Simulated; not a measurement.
Reaction (ligand exchange at the Si–C bond): `C=C[Si](Cl)(Cl)Cl` + `C=CS` → `C=CS[Si](Cl)(Cl)Cl` + ethylene

Isolated molecules relaxed with PBE0-D4/def2-TZVP; ΔE leaves out vibrations. CCSD(T)/CBS is the MP2 limit (def2-TZVPP, def2-QZVPP) plus CCSD(T) − MP2 in def2-TZVPP, frozen cores. This one scheme is used for every species. Functionals use def2-TZVPP. B3LYP here is the variant with VWN-RPA as its local correlation; programs differ in this. One conformer a species, not always the lowest.

```csv
level,ΔE (kJ/mol),difference from CCSD(T)/CBS
PBE-D4,-43.3,-2.7
r2SCAN-D4,-40.6,0.0
PBE0-D4,-42.0,-1.4
B3LYP-D4,-41.8,-1.2
ωB97X-V,-37.5,3.1
ωB97M-V,-38.7,1.9
B2PLYP,-35.7,4.9
r2SCAN,-38.9,1.7
PBE0,-36.1,4.5
B3LYP,-31.1,9.5
HF/def2-TZVPP,-26.3,14.3
SCS-MP2/def2-TZVPP,-38.1,2.5
CCSD/def2-TZVPP,-34.3,6.3
HF/def2-QZVPP,-25.6,15.0
MP2/def2-QZVPP,-44.2,-3.6
CCSD/CBS(def2),-37.6,3.0
CCSD(T)/CBS,-40.6,0
```

Largest T1 diagnostic among the species: 0.012.

In def2-TZVPP, CCSD(T) changes the Hartree–Fock value by −11.0 kJ/mol (the triples alone add −3.0 kJ/mol) and MP2 changes it by −16.2 kJ/mol. The D4 term adds −10.6 kJ/mol with B3LYP and −5.9 kJ/mol with PBE0; it sums over pairs of atoms, weighted by their polarisabilities, and B3LYP, whose exchange is more repulsive, gets the larger term.

CCSD(T)/CBS has its own doubt, a few kJ/mol and more with outer-core shells, so smaller differences from it don't rank the levels.

Wall-clock times of runs on species here (6 to 10 atoms): PBE-D4/def2-TZVPP single point (4 runs), 0.65 to 6.5 s each on 2 to 4 threads, plus one NVIDIA H100 GPU for one of the runs; CCSD(T)/def2-QZVPP single point (2 runs), 7 s to 5.6 min each on 2 to 4 threads, plus one NVIDIA H100 GPU for one of the runs. They ran on various AMD EPYC, Arm Neoverse and Intel Xeon processors. The hosts and some GPUs were shared with other jobs. The program was a development build.
